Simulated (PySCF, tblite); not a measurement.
Isomers of C3H5F2OS2Si (doublet state), one GFN2-xTB conformer each. Single-point energies are computed at B3LYP/pcH-1 (PySCF, gas phase, no added dispersion term), electronic only. GFN2-xTB treats the open shell by occupation alone, and not every SCF solution was tested for stability.

```
                    SMILES  GFN2-xTB relative energy (kJ/mol)
      FC(F)O[C]1CS[SiH2]S1                                0.0
FC(F)O[C@@H]1[CH]S[SiH2]S1                                3.7
  F[C](F)O[C@H]1CS[SiH2]S1                               48.1
    FC(F)O[C@@H]1CS[SiH]S1                                4.1
```

Conformers: `[F:1][CH:2]([F:3])[O:4][C:5]1[CH2:6][S:7][SiH2:8][S:9]1` (doublet state) with F1–C2–O4–C5 156°, C2–O4–C5–C6 173°, O4–C5–C6–S7 -112°, C5–C6–S7–Si8 -37°, C6–S7–Si8–S9 15°, S7–Si8–S9–C5 5°; `[F:1][CH:2]([F:3])[O:4][C@@H:5]1[CH:6][S:7][SiH2:8][S:9]1` (doublet state) with F1–C2–O4–C5 60°, C2–O4–C5–C6 -85°, O4–C5–C6–S7 -63°, C5–C6–S7–Si8 -20°, C6–S7–Si8–S9 -12°, S7–Si8–S9–C5 31°; `[F:1][C:2]([F:3])[O:4][C@H:5]1[CH2:6][S:7][SiH2:8][S:9]1` (doublet state) with F1–C2–O4–C5 83°, C2–O4–C5–C6 151°, O4–C5–C6–S7 64°, C5–C6–S7–Si8 27°, C6–S7–Si8–S9 4°, S7–Si8–S9–C5 -27°; `[F:1][CH:2]([F:3])[O:4][C@@H:5]1[CH2:6][S:7][SiH:8][S:9]1` (doublet state) with F1–C2–O4–C5 -174°, C2–O4–C5–C6 -173°, O4–C5–C6–S7 180°, C5–C6–S7–Si8 50°, C6–S7–Si8–S9 -24°, S7–Si8–S9–C5 -1°.

Task: What does B3LYP/pcH-1 give for the same structures?

Result: 
```
                    SMILES  B3LYP/pcH-1 E (Eh)  B3LYP/pcH-1 (kJ/mol)  GFN2-xTB (kJ/mol)  point group
    FC(F)O[C@@H]1CS[SiH]S1         -1478.15475                   0.0                4.1           C1
FC(F)O[C@@H]1[CH]S[SiH2]S1         -1478.13890                  41.6                3.7           C1
      FC(F)O[C]1CS[SiH2]S1         -1478.13805                  43.9                0.0           C1
  F[C](F)O[C@H]1CS[SiH2]S1         -1478.12251                  84.6               48.1           C1
```

GFN2-xTB puts FC(F)O[C]1CS[SiH2]S1 lowest instead; measured from each level's own lowest isomer, the values differ by up to 43.9 kJ/mol (FC(F)O[C]1CS[SiH2]S1: 0.0 against 43.9). Neighbours under 21 kJ/mol apart (FC(F)O[C@@H]1[CH]S[SiH2]S1 and FC(F)O[C]1CS[SiH2]S1) can change places with a better method, another conformer or zero-point energy.

Task: What happens when harmonic zero-point energies from GFN2-xTB frequencies are added?

Result: 
```
                    SMILES  ZPE (kJ/mol)  electronic (kJ/mol)  with ZPE (kJ/mol)
    FC(F)O[C@@H]1CS[SiH]S1         214.7                  0.0                0.0
FC(F)O[C@@H]1[CH]S[SiH2]S1         202.1                 41.6               29.0
      FC(F)O[C]1CS[SiH2]S1         203.3                 43.9               32.4
  F[C](F)O[C@H]1CS[SiH2]S1         202.8                 84.6               72.7
```

The zero-point energies span 12.6 kJ/mol. The order is unchanged.

Wall time of the runs with 14 atoms in the input: PySCF (4 runs), 2.4 to 3.3 min each. They ran on one thread of Arm Neoverse V1 or Intel Xeon at 2.7 GHz. The times give a sense of scale. The hosts were shared, so the times are rough.
